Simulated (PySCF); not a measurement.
Input for PySCF:
```python
from pyscf import gto, scf, dft

mol = gto.Mole()
mol.atom = '''
    O    -1.25209476    0.43857993   -0.24641232
    Si   -0.03540361   -0.36887068    0.27017815
    O     1.31405109    0.20694376   -0.22639944
'''
mol.basis = 'def2-sv(p)'
mol.spin = 2
mol.verbose = 4
mol.build()

mf = dft.UKS(mol)
mf.xc = 'bhandhlyp'
mf.kernel()
```

Question: What does this run give for the total energy, nuclear repulsion energy?

Answer: 
The total energy is -439.556867 Ha and the nuclear repulsion energy is 89.6715 Eh.

These values belong to the state on which the SCF converged, which isn't shown to be the lowest.
